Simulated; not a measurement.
Isolated molecules relaxed with PBE0-D4/def2-TZVP; ΔE leaves out vibrations. CCSD(T)/CBS is the MP2 limit (def2-TZVPP, def2-QZVPP) plus CCSD(T) − MP2 in def2-TZVPP, frozen cores. Functionals use def2-TZVPP. B3LYP here is the variant with VWN-RPA as its local correlation; programs differ in this. One conformer a species, not always the lowest.

Consider the ligand exchange at the Si–O bond: `[SiH3]OC([SiH3])S` + `CN[SiH2]F` → `CN([SiH3])[SiH2]F` + `OC([SiH3])S`.

| level | ΔE (kcal/mol) | difference from CCSD(T)/CBS |
| --- | --- | --- |
| PBE-D4 | 11.6 | -0.3 |
| r2SCAN-D4 | 12.6 | 0.7 |
| PBE0-D4 | 11.8 | -0.1 |
| B3LYP-D4 | 13.3 | 1.4 |
| ωB97X-V | 12.3 | 0.4 |
| ωB97M-V | 12.2 | 0.3 |
| B2PLYP | 13.1 | 1.2 |
| PBE | 11.7 | -0.2 |
| r2SCAN | 12.6 | 0.7 |
| PBE0 | 11.8 | -0.1 |
| B3LYP | 13.4 | 1.5 |
| HF/def2-TZVPP | 14.4 | 2.5 |
| MP2/def2-TZVPP | 12.1 | 0.2 |
| SCS-MP2/def2-TZVPP | 12.5 | 0.6 |
| CCSD/def2-TZVPP | 12.2 | 0.3 |
| CCSD(T)/def2-TZVPP | 11.9 | 0.0 |
| HF/def2-QZVPP | 14.3 | 2.4 |
| MP2/def2-QZVPP | 12.1 | 0.2 |
| SCS-MP2/def2-QZVPP | 12.4 | 0.5 |
| HF/CBS(def2) | 14.3 | 2.4 |
| MP2/CBS(def2) | 12.1 | 0.2 |
| CCSD/CBS(def2) | 12.2 | 0.3 |
| CCSD(T)/CBS | 11.9 | 0 |

Largest T1 diagnostic among the species: 0.012.

In def2-TZVPP, CCSD(T) changes the Hartree–Fock value by −2.5 kcal/mol (the triples alone add −0.2 kcal/mol) and MP2 changes it by −2.3 kcal/mol.

CCSD(T)/CBS has its own doubt, a few kJ/mol and more with outer-core shells, so smaller differences from it don't rank the levels.

Wall times of runs on species here (10 to 13 atoms): PBE-D4/def2-TZVPP single point (4 runs), 2.1 to 3.7 s each on 2 to 4 threads; B3LYP-D4/def2-TZVPP single point (4 runs), 4.3 to 7 s each on 2 to 4 threads; MP2/def2-QZVPP single point (4 runs), 22 to 29 s each on 2 to 4 threads; PBE0-D4/def2-TZVP vibrational analysis (2 runs), 3.2 min each on 2 threads. They ran on various AMD EPYC, Arm Neoverse and Intel Xeon processors (where recorded). Some hosts were shared, and the program was a development build.
